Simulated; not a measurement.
All-electron atom: Lr in [Rn] 5f14 7s2 7f1 (not the ground configuration). Calculated with a radial shooting solver on a logarithmic mesh with Libxc functionals: Dirac Kohn-Sham, PBE, spin-unpolarised, spherical densities, finite nucleus; open shells fill j = l - 1/2 first; Fermi nuclear charge, rms radius 5.95 fm (estimated from 0.836 A^(1/3) + 0.57 fm).

Radial electron density D(r) = 4 pi r^2 rho(r):

```
   r/bohr * D(r) (the largest magnitude, 204, reaches the edge; | marks zero)
 0.001053 |           *
 0.001546 |                  *
 0.002269 |                          *
 0.003332 |                                   *
 0.004892 |                                           *
 0.007182 |                                              *
  0.01054 |                                          *
  0.01548 |                                       *
  0.02273 |                                             *
  0.03337 |                                                      *
  0.04899 |                                                *
  0.07192 |                                              *
   0.1056 |                                                      *
    0.155 |                                      *
   0.2258 |                                        *
   0.3315 |                            *
   0.4866 |              *
   0.7145 |            *
    1.049 |      *
     1.54 |  *
    2.261 |*
    3.319 *
    4.873 *
    7.155 *
     10.5 *
    15.42 *
    22.64 *
    33.24 *
     48.8 *
```

D(r) has 7 maxima, at r = 0.00696, 0.0356, 0.101, 0.243, 0.549, 10.7, 31.9 bohr, and minima at 0.0154, 0.0623, 0.175, 0.502, 7.94 bohr, inside which lie 2.16, 10.72, 30.24, 64.18, 102.04 electrons.

Run time: the calculation behind this needed 0.3 s of wall time on one thread (processor not recorded).
